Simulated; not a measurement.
Reactions of diethylamine.

Computed with an electronic-structure code on PBE0-D4/def2-TZVP structures; ΔE is electronic, products minus reactants. CCSD(T)/CBS adds triple-zeta CCSD(T) − MP2 to the extrapolated MP2 energy (def2 sets, frozen cores). This one scheme is used for every species, atoms too. DFT in def2-TZVPP. Open shells (•) are unrestricted, without spin–orbit coupling. Spin–orbit coupling would lower the free atoms: a little for C. Bonds to Se are less sure, by a few kJ/mol each and by 10 to 20 or more in all where they break to atoms, as the def2 sets lack core-valence functions. Scalar relativity is left out up to krypton. Each species was taken in one conformer, which may not be the lowest.

| reaction | r2SCAN-D4 (kJ/mol) |
| --- | --- |
| `CCNCC` → `CNC(C)C` | -3 |
| `CCNCC` + H₂Se → `CC[SeH]` + `CCN` | -19 |
| `CCNCC` → `CC(C)CN` | -28 |
| `CCNCC` → 4 C• + 11 H• + N• | 6114 |
| `CCNCC` → `[CH2]` (triplet) + `CCNC` | 415 |
| `CCNCC` + NH₃ → `CCNCN` + CH₄ | 14 |
| `CCNCC` → `CCCNC` | 6 |
| `CCNCC` → `CCN(C)C` | 22 |
| `CCNCC` + `C=C(O)S` → `C=C(S)OC` + `CCNC` | 40 |
| `CCNCC` + H–F → `CCNCF` + CH₄ | -13 |

(1) Give the CCSD(T)/CBS values in the same order. (An estimate is asked.)

Largest T1 diagnostic: 0.012, for `C=C(O)S`.

Results:

(1) The calculation gave: -4, -21, -30, 6114, 439, 18, 6, 22, 44, 6 kJ/mol.

Wall-clock times of runs on species here (2 to 16 atoms): PBE0-D4/def2-TZVPP single point (17 runs), 0.15 to 9 s each on 2 to 4 threads; PBE0-D4/def2-TZVP vibrational analysis (15 runs), 1.2 s to 4.1 min each on 2 to 4 threads, plus one NVIDIA H100 GPU for one of the runs. They ran on various AMD EPYC, Arm Neoverse and Intel Xeon processors (where recorded). Some hosts and some GPUs were shared, and the program was a development build.
